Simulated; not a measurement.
```yaml
crystal:
  periodic: [false, false, false]
  atoms:
    - {symbol: Be, position_ang: [-0.108819, -0.332399, 0.308079]}
    - {symbol: C, position_ang: [-0.105026, -0.281623, 2.076092]}
    - {symbol: H, position_ang: [-0.786601, 0.440538, 2.570600]}
    - {symbol: H, position_ang: [0.906940, -0.161640, 2.481061]}
    - {symbol: H, position_ang: [-0.398152, -1.254972, 2.485416]}
    - {symbol: C, position_ang: [-0.077488, -0.360687, -1.308322]}
    - {symbol: C, position_ang: [0.190786, 0.693088, -2.052633]}
    - {symbol: H, position_ang: [-0.338910, -1.207682, -1.926418]}
    - {symbol: H, position_ang: [0.484920, 1.712225, -1.599941]}
    - {symbol: H, position_ang: [0.218379, 0.703412, -3.156842]}
basis:
  gaussian: {orbitals: def2-mTZVPP}
hamiltonian: {xc: {name: HF}}
correlation: {method: bccd_t}
```

```sh
$ dft run in.yaml --threads 4 --pin off --events-out ev --progress --plain --max-ram 3916MiB
```

Output, abridged:

```
Functional definition: HF
967 factors; integrals over basis functions are off by at most 1.1e-3 eV
mean field evaluation 1: about -3582.0533 eV, gradient 3.2e1 eV
mean field evaluation 2: about -3582.0603 eV, gradient 3.2e1 eV
mean field evaluation 4: about -3584.7959 eV, gradient 2.7e0 eV
mean field evaluation 8: about -3584.8248 eV, gradient 1.8e-4 eV
mean field evaluation 16: about -3584.8212 eV, gradient 1.7e-1 eV
mean field -3584.82477162 eV, -131.7398804754 hartree, gradient 3.7e-6 eV, S^2 0.000000; 0 other end points of the search recorded, 0 dependent functions left out
3 core orbitals not correlated: weight in the atoms' cores, before any rotation towards them, 1.000 or more for the frozen orbitals, at most 0.000 for the correlated occupied ones
reference -3584.82477162 eV, -131.7398804754 hartree; 11, 11 occupied and 84, 84 virtual orbitals, 967 factors
second order -12.87665684 eV of doubles, -0.00000000 eV of singles
cycle   1  -13.61397199 eV  change   -7.4e-1 eV  update   7.9e-2
cycle   2  -13.97895940 eV  change   -3.6e-1 eV  update   2.7e-2
cycle   3  -14.04964784 eV  change   -7.1e-2 eV  update   1.2e-2
cycle   4  -14.04980933 eV  change   -1.6e-4 eV  update   3.5e-3
cycle   5  -14.04930094 eV  change    5.1e-4 eV  update   1.2e-3
cycle   6  -14.04924727 eV  change    5.4e-5 eV  update   3.6e-4
cycle   7  -14.04928249 eV  change   -3.5e-5 eV  update   1.2e-4
cycle   8  -14.04929353 eV  change   -1.1e-5 eV  update   3.4e-5
cycle   9  -14.04929752 eV  change   -4.0e-6 eV  update   1.0e-5
perturbative correction -0.51608694 eV, -0.0189658454 hartree
Total energy: -3599.39015608 eV, -132.2751484816 hartree
```

Run time 18 s (4 threads of Intel Xeon on a shared host), peak host memory 0.55 GiB.

Correlated methods freeze 3 core orbitals.
